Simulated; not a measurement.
Values are calculated unless marked as measured or tabulated.
Species: Es+. Configuration: [Rn] 5f11 6d1 (not the ground configuration). Level of theory: scalar-relativistic Kohn-Sham, BLYP, spin-polarised, spherical densities, point nucleus; open shells are filled with parallel spins first (spin-orbit coupling, left out, can overturn this in heavy ions) (a radial shooting solver on a logarithmic mesh with Libxc functionals).

Normalised radial functions P(r) = r R(r), r in bohr:

```
   r/bohr * 6s up, o 6s down (the largest magnitude, 1.04, reaches the edge; | marks zero, & curves that meet)
 0.001806                             |  &
 0.002487                             |  &
 0.003425                             |   &
 0.004717                             |   &
 0.006444                             |  &
 0.008874                             | &
  0.01222                             |&
  0.01683                           & |
  0.02318                         &   |
  0.03192                       &     |
  0.04361                         &   |
  0.06005                             |&
   0.0827                             |      &
   0.1139                             |     &
   0.1568                          &  |
   0.2143                  &          |
   0.2951                          &  |
   0.4063                             |            &
   0.5596                             |           &
   0.7706                   &         |
    1.053  &                          |
     1.45     &                       |
    1.997                  &          |
     2.75                          &  |
    3.786                             &
    5.173                             &
    7.124                             &
     9.81                             &
```

6s up: eigenvalue -64.500 eV, 5 radial nodes at r = 0.0133, 0.0560, 0.144, 0.316, 0.674 bohr, <r> = 1.27 bohr, 90 % of the charge inside 1.82 bohr. 6s down: eigenvalue -62.870 eV, 5 radial nodes at r = 0.0133, 0.0560, 0.144, 0.316, 0.674 bohr, <r> = 1.28 bohr, 90 % of the charge inside 1.82 bohr.

The calculation behind this took 0.53 s (wall time) on one thread (processor not recorded).
